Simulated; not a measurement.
Reactions of C₃H₂O₂ (`C#COC=O`).

Program: an electronic-structure code. Geometries: PBE0-D4/def2-TZVP. ΔE: electronic, gas phase. CBS: MP2 limit from def2 TZ/QZ plus the TZ coupled-cluster correction, frozen cores. Small cases extrapolate CCSD(T) itself. DFT in def2-TZVPP. Open shells (•) are unrestricted, without spin–orbit coupling. For Ga, Ge outer-core shells are correlated without core-valence functions, which leaves a few kJ/mol of doubt a bond. Scalar relativity is left out up to krypton. Each species was taken in one conformer, which may not be the lowest.

| reaction | CCSD(T)/CBS(def2) (kcal/mol) |
| --- | --- |
| `C#COC=O` + `[CH3][GeH2][F]` → `[CH3][GeH]([F])[CH]=O` + `C#CO` | 7.5 |
| `C#COC=O` + `[SiH3]`• → `C#CO[C]=O`• + SiH₄ | 12.1 |
| `C#COC=O` + `NBN` → `NBNC=O` + `C#CO` | ? |
| `C#COC=O` + `C#[C][GaH][CH3]` → `C#[C][Ga]([CH3])[C]#C` + `O=CO` | -41.0 |
| `C#COC=O` + `SS` → `C#CSS` + `O=CO` | -21.6 |

Question: Fill in the missing values. (Best estimate.)

Answer: The calculation gave: `C#COC=O` + `NBN` → `NBNC=O` + `C#CO`: -4.0 kcal/mol.

Largest T1 diagnostic: 0.021, for `C#CO[C]=O`•.

Extrapolated directly: `C#COC=O` + `[SiH3]`• → `C#CO[C]=O`• + SiH₄.

Wall times of runs on species here (4 to 11 atoms): PBE0-D4/def2-TZVPP single point (14 runs), 0.45 to 6.5 s each; PBE0-D4/def2-TZVP vibrational analysis (12 runs), 9 s to 4.6 min each. They ran on 2 to 4 threads of various AMD EPYC and Arm Neoverse processors (where recorded). Some hosts were shared with other jobs. The program was a development build.
